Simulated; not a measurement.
`[F][InH][I]` + `N#CO` → `N#C[O][InH][F]` + HI at 400 K and 1 bar (ligand exchange at the In–I bond).

Calculated with an electronic-structure code (gas phase, PBE0-D4/def2-TZVP geometries, no zero-point term in ΔE). CBS: MP2 limit from def2 TZ/QZ plus the TZ coupled-cluster correction, frozen cores. This one scheme is used for every species. def2 core potentials past Kr. For I, In outer-core shells are correlated without core-valence functions, which leaves a few kJ/mol of doubt a bond. One conformer a species, not always the lowest.

```
         species  CCSD(T)/CBS energy (Eh)  H − E (kJ/mol)  S (J/(mol·K))
   `[F][InH][I]`               -587.72167            43.8          347.5
          `N#CO`               -168.48100            73.4          255.2
`N#C[O][InH][F]`               -458.13560            82.0          379.9
              HI               -298.03592            25.7          215.0
```

H − E and S are ideal-gas, rigid-rotor, harmonic terms from PBE0-D4/def2-TZVP, for one conformer and one mirror image of each species. 1 Eh = 2625.50 kJ/mol, R = 8.31446 J/(mol·K).

By hand: ΔE, ΔH, ΔS and ΔG.

ΔE = (-458.13560) + (-298.03592) − (-587.72167) − (-168.48100) = 0.03115 Eh = 81.8 kJ/mol. Δ(H − E) = 82.0 + 25.7 − 43.8 − 73.4 = -9.5, so ΔH = 72.3 kJ/mol. ΔS = 379.9 + 215.0 − 347.5 − 255.2 = -7.8 J/(mol·K). ΔG = 72.3 − 400 × (-7.8)/1000 = 75.4 kJ/mol.

By hand: the equilibrium constant, and the temperature at which ΔG would vanish if ΔH and ΔS stayed fixed.

log₁₀ K = −ΔG/(RT ln 10) = -9.8. ΔH and −TΔS have one sign here, so there is no such temperature.

The number of gas molecules stays the same, so ΔS is small and ΔH decides. A doubt of 5 kJ/mol in ΔE shifts log₁₀ K by 0.7 here. Other conformers and mirror images would add mixing entropy, several J/(mol·K) or more a flexible species. Modes under 60 cm⁻¹, often nearly free rotors, make the harmonic entropy too high. These are equilibria of isolated gas molecules and say nothing of rates. Largest T1 diagnostic: 0.017 (customary marks: 0.02 for closed shells, 0.045 for open ones).

ΔS is within the doubt of such terms, so its sign, and with it that verdict, could turn.

Wall-clock times of runs on species here (2 to 6 atoms): PBE0-D4/def2-TZVP relaxation (4 runs), 2 to 42 s each; PBE0-D4/def2-TZVP vibrational analysis (4 runs), 3.6 s to 2.2 min each. They ran on 2 threads of AMD EPYC 7R13 or Arm Neoverse V1 (where recorded). Some hosts were shared, and the program was a development build.
